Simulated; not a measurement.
Reactions of GeH10Si3, SMILES `[SiH3][SiH2][SiH2][GeH3]`.

Computed with an electronic-structure code on PBE0-D4/def2-TZVP structures; ΔE is electronic, products minus reactants. CCSD(T)/CBS adds triple-zeta CCSD(T) − MP2 to the extrapolated MP2 energy (def2 sets, frozen cores). This one scheme is used for every species. Functionals use def2-TZVPP. For Ge, Se outer-core shells are correlated without core-valence functions, which leaves a few kJ/mol of doubt a bond. Scalar relativity is left out up to krypton. One conformer a species, not always the lowest.

```json
{"reaction": "`[SiH3][SiH2][SiH2][GeH3]` + NH₃ → `N[SiH2][GeH3]` + `[SiH3][SiH3]`", "B2PLYP (kcal/mol)": "-7.4", "MP2/CBS(def2) (kcal/mol)": "-6.0", "ωB97M-V (kcal/mol)": "-6.7", "CCSD(T)/CBS(def2) (kcal/mol)": "-5.0"}
{"reaction": "`[SiH3][SiH2][SiH2][GeH3]` + `O=C[SeH]` → `O=C[Se][GeH3]` + `[SiH3][SiH2][SiH3]`", "B2PLYP (kcal/mol)": "-11.0", "MP2/CBS(def2) (kcal/mol)": "-11.7", "ωB97M-V (kcal/mol)": "-10.5", "CCSD(T)/CBS(def2) (kcal/mol)": "-10.2"}
{"reaction": "`[SiH3][SiH2][SiH2][GeH3]` + HCl → `Cl[SiH2][GeH3]` + `[SiH3][SiH3]`", "B2PLYP (kcal/mol)": "-19.9", "MP2/CBS(def2) (kcal/mol)": "-19.3", "ωB97M-V (kcal/mol)": "-19.3", "CCSD(T)/CBS(def2) (kcal/mol)": "-17.7"}
{"reaction": "`[SiH3][SiH2][SiH2][GeH3]` + `OCBCl` → `ClBC[O][GeH3]` + `[SiH3][SiH2][SiH3]`", "B2PLYP (kcal/mol)": "0.9", "MP2/CBS(def2) (kcal/mol)": "2.6", "ωB97M-V (kcal/mol)": "2.4", "CCSD(T)/CBS(def2) (kcal/mol)": "3.0"}
{"reaction": "`[SiH3][SiH2][SiH2][GeH3]` + `OCS` → `[SiH3]OCS` + `[SiH3][SiH2][GeH3]`", "B2PLYP (kcal/mol)": "-20.7", "MP2/CBS(def2) (kcal/mol)": "-20.1", "ωB97M-V (kcal/mol)": "-19.6", "CCSD(T)/CBS(def2) (kcal/mol)": "-18.6"}
{"reaction": "`[SiH3][SiH2][SiH2][GeH3]` + `CN[SiH2]Cl` → `[SiH3]CN[SiH2]Cl` + `[SiH3][SiH2][GeH3]`", "B2PLYP (kcal/mol)": "5.0", "MP2/CBS(def2) (kcal/mol)": "4.9", "ωB97M-V (kcal/mol)": "4.6", "CCSD(T)/CBS(def2) (kcal/mol)": "5.8"}
{"reaction": "`[SiH3][SiH2][SiH2][GeH3]` + `BN` → `BN[SiH2][SiH3]` + `[SiH3][GeH3]`", "B2PLYP (kcal/mol)": "-5.4", "MP2/CBS(def2) (kcal/mol)": "-4.9", "ωB97M-V (kcal/mol)": "-4.8", "CCSD(T)/CBS(def2) (kcal/mol)": "-4.0"}
{"reaction": "`[SiH3][SiH2][SiH2][GeH3]` + `BO[SiH2]N` → `N[SiH2][SiH2][SiH3]` + `BO[SiH2][GeH3]`", "B2PLYP (kcal/mol)": "10.2", "MP2/CBS(def2) (kcal/mol)": "11.1", "ωB97M-V (kcal/mol)": "10.4", "CCSD(T)/CBS(def2) (kcal/mol)": "10.6"}
{"reaction": "`[SiH3][SiH2][SiH2][GeH3]` + `[NH2][AlH2]` → `[AlH2][NH][SiH2][GeH3]` + `[SiH3][SiH3]`", "B2PLYP (kcal/mol)": "-9.4", "MP2/CBS(def2) (kcal/mol)": "-8.9", "ωB97M-V (kcal/mol)": "-8.9", "CCSD(T)/CBS(def2) (kcal/mol)": "-8.0"}
{"reaction": "`[SiH3][SiH2][SiH2][GeH3]` + `C=N` → `C=[N][GeH3]` + `[SiH3][SiH2][SiH3]`", "B2PLYP (kcal/mol)": "4.7", "MP2/CBS(def2) (kcal/mol)": "5.8", "ωB97M-V (kcal/mol)": "6.2", "CCSD(T)/CBS(def2) (kcal/mol)": "6.8"}
```

Largest T1 diagnostic: 0.015, for `O=C[SeH]`.

Wall times of runs on species here (2 to 14 atoms): PBE0-D4/def2-TZVPP single point (26 runs), 0.2 to 5.5 s each; B97M-V/def2-TZVPP single point (21 runs), 0.7 to 13 s each; wB97M-V/def2-TZVPP single point (26 runs), 0.8 to 18 s each; PBE0-D4/def2-TZVP relaxation (26 runs), 0.65 to 57 s each; CCSD(T)/def2-TZVPP single point (26 runs), 0.25 s to 5.9 min each; PBE0-D4/def2-TZVP vibrational analysis (21 runs), 1.5 s to 3.2 min each. They ran on 2 to 8 threads of various AMD EPYC, Arm Neoverse and Intel Xeon processors (where recorded). Some hosts were shared, and the program was a development build.
